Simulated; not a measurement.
Compare A (`CC(=N)C[SeH]`) with its isomer B (`C=CC(N)[SeH]`).

Computed with an electronic-structure code on PBE0-D4/def2-TZVP structures; ΔE is electronic, products minus reactants. CBS: MP2 limit from def2 TZ/QZ plus the TZ coupled-cluster correction, frozen cores. DFT in def2-TZVPP. B3LYP here is the variant with VWN-RPA as its local correlation; programs differ in this. For Se outer-core shells are correlated without core-valence functions, which leaves a few kJ/mol of doubt a bond. Scalar relativity is left out up to krypton. Each species was taken in one conformer, which may not be the lowest.

A:

```xyz
12

C    -0.311   -1.183   -0.509
C     0.647   -0.072   -0.202
N     1.779    0.103   -0.745
C     0.228    0.915    0.844
Se   -1.253    2.066    0.262
H    -1.256   -0.776   -0.879
H     0.096   -1.861   -1.259
H    -0.537   -1.754    0.396
H     1.963   -0.622   -1.439
H    -0.087    0.428    1.768
H     1.056    1.588    1.055
H    -2.325    1.168    0.710
```

B:

Z-matrix (Å, degrees):
```
C
C 1 1.486
Se 1 1.976 2 110.8
N 1 1.443 2 110.4 3 -120.5
H 1 1.099 2 109.4 3 111.7
C 2 1.326 1 124.0 3 -112.7
H 2 1.087 1 115.1 3 68.6
H 3 1.469 1 93.5 2 -69.2
H 4 1.014 1 110.3 2 -61.2
H 4 1.012 1 111.1 2 177.9
H 6 1.086 2 121.4 1 0.9
H 6 1.083 2 121.5 1 -180.0
```

(1) Which isomer does CCSD(T)/CBS put lower? Give the gap. (Estimate.)

(2) Give E(B) − E(A) in kcal/mol with PBE0-D4, ωB97M-V, CCSD/def2-TZVPP, MP2/def2-TZVPP, B3LYP-D4, r2SCAN-D4, HF/def2-TZVPP. (Estimate.)

Largest T1 diagnostic: 0.010.

Answers

(1) Computed: A, by 10.0 kcal/mol.

(2) The program gave: PBE0-D4 11.1, ωB97M-V 11.0, CCSD/def2-TZVPP 11.0, MP2/def2-TZVPP 10.6, B3LYP-D4 10.8, r2SCAN-D4 11.4, HF/def2-TZVPP 11.7. None reverses the order clearly.

In def2-TZVPP, CCSD(T) changes the Hartree–Fock value by −0.7 kcal/mol (the triples alone add −0.0 kcal/mol) and MP2 changes it by −1.1 kcal/mol.

Wall-clock times of runs on species here (12 atoms): PBE0-D4/def2-TZVPP single point (2 runs), 1.4 to 3.7 s each; r2SCAN-D4/def2-TZVPP single point (2 runs), 2 to 6 s each; wB97M-V/def2-TZVPP single point (2 runs), 5 to 15 s each; B97M-V/def2-TZVPP single point, 10 s; PBE0-D4/def2-TZVP vibrational analysis, 2.9 min; CCSD(T)/def2-TZVPP single point (2 runs), 1.8 to 5.8 min each. They ran on 4 threads of AMD EPYC 9B45 or Arm Neoverse V1 (where recorded). Some hosts were shared, and the program was a development build.
